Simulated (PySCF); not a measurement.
# Molecular orbitals of ThC

UHF at R = 1.977 Å; basis Th ANO-RCC-VDZP, C ANO-RCC-VDZP; spin-free X2C with a Gaussian nucleus; PySCF 2.14. State: triplet, about 0.3 electrons in the 5f shell (Mulliken). Only the outer orbitals are listed, counted within each symmetry.

| spin | orbital | occ. | ε (eV) | on Th (%) | main shells (%) |
| --- | --- | --- | --- | --- | --- |
| α | 16σ | 1 | -31.15 | 84 | 84 Th p, 11 C s |
| α | 9π | 1 | -29.17 | 99 | 99 Th p |
| α | 9π | 1 | -29.17 | 99 | 99 Th p |
| α | 17σ | 1 | -17.38 | 31 | 67 C s, 13 Th d, 10 Th p |
| α | 18σ | 1 | -8.54 | 39 | 54 C p, 31 Th d |
| α | 10π | 1 | -7.55 | 48 | 51 C p, 41 Th d |
| α | 10π | 1 | -7.55 | 48 | 51 C p, 41 Th d |
| α | 19σ | 1 | -6.02 | 100 | 80 Th s, 14 Th p |
| α | 11π | 0 | 0.76 | 99 | 87 Th p, 11 Th d |
| α | 11π | 0 | 0.76 | 99 | 87 Th p, 11 Th d |
| α | 5δ | 0 | 1.42 | 100 | 98 Th d |
| β | 16σ | 1 | -29.87 | 87 | 88 Th p, 10 C s |
| β | 9π | 1 | -28.90 | 99 | 99 Th p |
| β | 9π | 1 | -28.90 | 99 | 99 Th p |
| β | 17σ | 1 | -14.51 | 36 | 64 C s, 15 Th d, 11 Th p |
| β | 10π | 1 | -6.97 | 55 | 47 Th d, 44 C p |
| β | 10π | 1 | -6.97 | 55 | 47 Th d, 44 C p |
| β | 18σ | 0 | 0.21 | 99 | 78 Th s, 15 Th p |
| β | 19σ | 0 | 1.62 | 96 | 61 Th p, 30 Th d, 11 C p |
| β | 11π | 0 | 1.93 | 100 | 88 Th p, 11 Th d |

Q: Which are the highest filled and the lowest empty level, where do they sit, and how wide is the gap?

A: Highest filled α 19σ at -6.02 eV (in %: 80 Th s, 14 Th p); lowest empty β 18σ at 0.21 eV (in %: 78 Th s, 15 Th p); the gap at UHF is 6.23 eV. An empty level above zero is unbound, and its energy depends on the basis.

The bond order (Mayer) is 3.03, the ⟨S²⟩ is 2.030 and the charge on Th (Mulliken, basis-dependent) is 0.22. The charge on Th (Löwdin, basis-dependent) is 0.25. The dipole moment (positive dipole means Th(−)C(+)) is -5.76 D, the polarisability along the bond is 108.0 bohr³ and the polarisability across the bond is 156.8 bohr³.

These are scalar-relativistic numbers at best; spin–orbit coupling would shift them, the dissociation energy most. With d or f electrons several states lie close, and the lowest PBE0 determinant need not be the measured ground state.
